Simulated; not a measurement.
Results of a calculation; reference values are marked as such.
Es32+, 67 electrons, occupied as [Kr] 4d10 4f14 5s2 5p5 (the NIST ground configuration).

Level of theory: Dirac Kohn-Sham, relativistic LDA (MacDonald-Vosko exchange, VWN5 correlation), spin-unpolarised, spherical densities, finite nucleus; open shells fill j = l - 1/2 first; Fermi nuclear charge, rms radius 5.85 fm (estimated from 0.836 A^(1/3) + 0.57 fm) (a radial shooting solver on a logarithmic mesh with Libxc functionals).

Energy parts (hartree):
| part | energy |
|---|---|
| total | -33413.1462 |
| kinetic | 42591.8828 |
| electron-nucleus | -85443.5150 |
| Hartree | 9842.1488 |
| exchange-correlation | -403.6628 |

Orbitals (lengths in bohr, moments of r in powers of bohr; <r^-3> diverges for s and p1/2; r(max) is where P^2 peaks):
| orbital | occ. | eigenvalue (hartree) | <r> | r(max) | <r^-3> | <1/r> |
|---|---|---|---|---|---|---|
| 1s1/2 | 2 | -5086.842 | 0.01227 | 0.007116 | - | 139.7 |
| 2s1/2 | 2 | -1007.128 | 0.05057 | 0.04349 | - | 35.95 |
| 2p1/2 | 2 | -976.4072 | 0.04048 | 0.03032 | - | 35.97 |
| 2p3/2 | 4 | -775.9161 | 0.05163 | 0.04016 | 45770 | 24.74 |
| 3s1/2 | 2 | -286.0411 | 0.1319 | 0.1231 | - | 12.99 |
| 3p1/2 | 2 | -271.7466 | 0.1232 | 0.1133 | - | 12.92 |
| 3p3/2 | 4 | -224.4569 | 0.1431 | 0.1326 | 11770 | 9.929 |
| 3d3/2 | 4 | -201.9902 | 0.1227 | 0.1012 | 2120 | 9.842 |
| 3d5/2 | 6 | -192.7469 | 0.1285 | 0.1062 | 1560 | 9.285 |
| 4s1/2 | 2 | -100.4353 | 0.2830 | 0.2719 | - | 5.626 |
| 4p1/2 | 2 | -93.77110 | 0.2796 | 0.2668 | - | 5.525 |
| 4p3/2 | 4 | -80.73123 | 0.3166 | 0.3029 | 3310 | 4.498 |
| 4d3/2 | 4 | -70.18148 | 0.3090 | 0.2886 | 572.6 | 4.340 |
| 4d5/2 | 6 | -67.80554 | 0.3195 | 0.2986 | 409.7 | 4.145 |
| 4f5/2 | 6 | -53.88257 | 0.2993 | 0.2476 | 107.8 | 3.926 |
| 4f7/2 | 8 | -53.20751 | 0.3042 | 0.2518 | 99.97 | 3.853 |
| 5s1/2 | 2 | -46.57469 | 0.5450 | 0.5381 | - | 2.737 |
| 5p1/2 | 2 | -43.65527 | 0.5540 | 0.5453 | - | 2.655 |
| 5p3/2 | 3 | -39.52419 | 0.6097 | 0.6051 | 1086 | 2.296 |
| 5d3/2 | 0 | -34.98585 | 0.6300 | 0.6217 | 181.3 | 2.168 |
| 5d5/2 | 0 | -34.23563 | 0.6445 | 0.6378 | 131.2 | 2.103 |
| 6s1/2 | 0 | -27.05304 | 0.9073 | 0.9370 | - | 1.616 |

The highest occupied level is 5p3/2 at -1075.5 eV. The density falls to 0.001 e/bohr^3 at r = 1.35 bohr. For comparison, the ionisation energy in NIST's Atomic Spectra Database is 1100 eV (theoretical). In exact Kohn-Sham theory the highest level is minus the ionisation energy, but local and semilocal functionals leave it too shallow, through self-interaction and a potential that decays too fast; potentials with the right tail come closer. Summed over all electrons, <r^2> = 6.408 bohr^2, which gives a Langevin (diamagnetic) susceptibility term of -5.08 x 10^-6 cm^3/mol. The electron density at the nucleus is 1.099e+07 e/bohr^3.

Beside tabulated values, note that spin-unpolarised runs miss the spin-polarisation part of the exchange energy of open shells.

The calculation behind this took 0.15 s on one thread (processor not recorded).
